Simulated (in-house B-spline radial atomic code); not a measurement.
Ionisation energies along the 33-electron series, configuration 1s2 2s2 2p6 3s2 3p6 3d10 4s2 4p1/2(2) 4p3/2(1), as differences of self-consistent energies. Dirac energy differences include first-order Breit, QED and recoil terms. NIST's values go from ground level to ground level; the uncertainty of those that are theory runs from under 0.1 % in few-electron ions to several per cent in heavy many-electron ones. Computed with a radial B-spline atomic code at the basis-set limit: Dirac-Hartree-Fock, jj configuration that fills j = l - 1/2 first, finite nuclei.

A number in brackets counts the electrons of a j subshell.

```tsv
ion	configuration after	ionisation energy (eV)	IE/(q+1)² (eV)	-ε less Coulomb ΔSCF (eV)	Breit and QED recoil part (eV)	tabulated value (eV)	tabulated kind	computed minus tabulated (eV)
Ra55+	[Ar] 3d10 4s2 4p1/2(2)	3367.3	1.0738	0.46311	-3.5415	3368	tabulated theory	-1
Ac56+	[Ar] 3d10 4s2 4p1/2(2)	3479.4	1.0709	0.46482	-3.709	3479	tabulated theory	0
Th57+	[Ar] 3d10 4s2 4p1/2(2)	3593.3	1.0682	0.46654	-3.8818	3593	tabulated theory	0
Pa58+	[Ar] 3d10 4s2 4p1/2(2)	3709.2	1.0656	0.46827	-4.0598	3709	tabulated theory	0
U59+	[Ar] 3d10 4s2 4p1/2(2)	3827.0	1.063	0.47001	-4.2432	3827	tabulated theory	0
Np60+	[Ar] 3d10 4s2 4p1/2(2)	3946.6	1.0606	0.47175	-4.432	3947	tabulated theory	0
Pu61+	[Ar] 3d10 4s2 4p1/2(2)	4068.2	1.0583	0.4735	-4.6265	4068	tabulated theory	0
Am62+	[Ar] 3d10 4s2 4p1/2(2)	4191.7	1.0561	0.47526	-4.8267	4191	tabulated theory	1
Cm63+	[Ar] 3d10 4s2 4p1/2(2)	4317.1	1.054	0.47703	-5.0323	4317	tabulated theory	0
```

Timing: 18 timed runs behind this needed 0.3 to 1 s of wall time each (median 0.46 s), on one thread (processor not recorded).
